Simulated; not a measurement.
Fm95+, 5 electrons, occupied as [He] 2s2 2p1 (the NIST ground configuration).

Calculated with a radial shooting solver on a logarithmic mesh with Libxc functionals: Dirac Kohn-Sham, PBE, spin-unpolarised, spherical densities, finite nucleus; open shells fill j = l - 1/2 first; Fermi nuclear charge, rms radius 5.89 fm (estimated from 0.836 A^(1/3) + 0.57 fm).

Energy parts (eV):
| part | energy |
|---|---|
| total | -440123.87 |
| kinetic | 646218.46 |
| electron-nucleus | -1094677.82 |
| Hartree | 11853.52 |
| exchange-correlation | -3518.03 |

Orbitals (lengths in bohr, moments of r in powers of bohr; <r^-3> diverges for s and p1/2):
orbital	occ.	eigenvalue (eV)	<1/r>	<r^-3>
1s1/2	2	-155782.2	143.7	-
2s1/2	2	-39354.80	38.36	-
2p1/2	1	-38953.88	38.36	-
2p3/2	0	-32614.03	26.08	52700

The highest occupied level is 2p1/2 at -38954 eV. For comparison, the ionisation energy in NIST's Atomic Spectra Database is 39100 eV (theoretical). In exact Kohn-Sham theory the highest level is minus the ionisation energy, but local and semilocal functionals leave it too shallow, through self-interaction and a potential that decays too fast; potentials with the right tail come closer. The density falls to 0.001 e/bohr^3 at r = 0.21 bohr. The electron density at the nucleus is 1.153e+07 e/bohr^3. Summed over all electrons, <r^2> = 0.007856 bohr^2, which gives a Langevin (diamagnetic) susceptibility term of -0.00622 x 10^-6 cm^3/mol.

Beside tabulated values, note that spin-unpolarised runs miss the spin-polarisation part of the exchange energy of open shells.

The run behind this took 0.03 s of wall time on one thread (processor not recorded).
